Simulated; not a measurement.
The numbers below are computed, except where a source is named.
Species: Tb I. Configuration: [Kr] 4d10 4f9 5s1 5p6 6s2 5d1 (not the ground configuration). Level of theory: Dirac Kohn-Sham, BLYP, spin-unpolarised, spherical densities, point nucleus; open shells are shared between the two j in proportion to 2j + 1 (a radial shooting solver on a logarithmic mesh with Libxc functionals).

Normalised radial functions P(r) = r R(r) (large component), r in bohr:

```
   r/bohr * 4f7/2, o 5d3/2 (the largest magnitude, 1.07, reaches the edge; | marks zero, & curves that meet)
0.0007707                             &
0.0008972                             &
 0.001053                             &
 0.001226                             &
 0.001427                             &
 0.001675                             &
 0.001949                             &
 0.002269                             &
 0.002642                             &
   0.0031                             &
 0.003609                             &
 0.004202                             &
 0.004931                             &
  0.00574                             &
 0.006683                             &
 0.007842                             &
  0.00913                             &
  0.01063                             &
  0.01237                             &
  0.01452                             &
   0.0169                             &
  0.01968                             &
  0.02309                             &
  0.02688                             &
   0.0313                             *o
  0.03673                             *o
  0.04276                             *o
  0.04978                             *o
  0.05795                             * o
    0.068                             |*o
  0.07917                             |* o
  0.09216                             | *o
   0.1082                             | * o
   0.1259                             |   &
   0.1466                             |   o*
    0.172                             |   o  *
   0.2002                             |  o      *
   0.2331                             |o           *
   0.2714                            o|               *
   0.3185                          o  |                   *
   0.3708                        o    |                      *
   0.4316                       o     |                        *
   0.5065                       o     |                          *
   0.5897                        o    |                          *
   0.6865                          o  |                         *
   0.8056                             |o                      *
   0.9378                             |    o               *
    1.092                             |        o        *
    1.271                             |           o  *
    1.492                             |           * o
    1.736                             |        *      o
    2.021                             |      *        o
    2.372                             |    *         o
    2.762                             |  *          o
    3.215                             | *         o
    3.773                             |*        o
    4.392                             |*      o
    5.113                             *     o
    5.952                             *   o
    6.985                             *  o
    8.132                             * o
    9.467                             *o
    11.11                             &
    12.93                             &
```

4f7/2: eigenvalue -6.087 eV, 0 radial nodes, <r> = 0.885 bohr, 90 % of the charge inside 1.54 bohr. 5d3/2: eigenvalue -2.491 eV, 2 radial nodes at r = 0.250, 0.770 bohr, <r> = 2.79 bohr, 90 % of the charge inside 4.59 bohr.

Time and hardware: the run behind this took 0.27 s on one thread (processor not recorded).
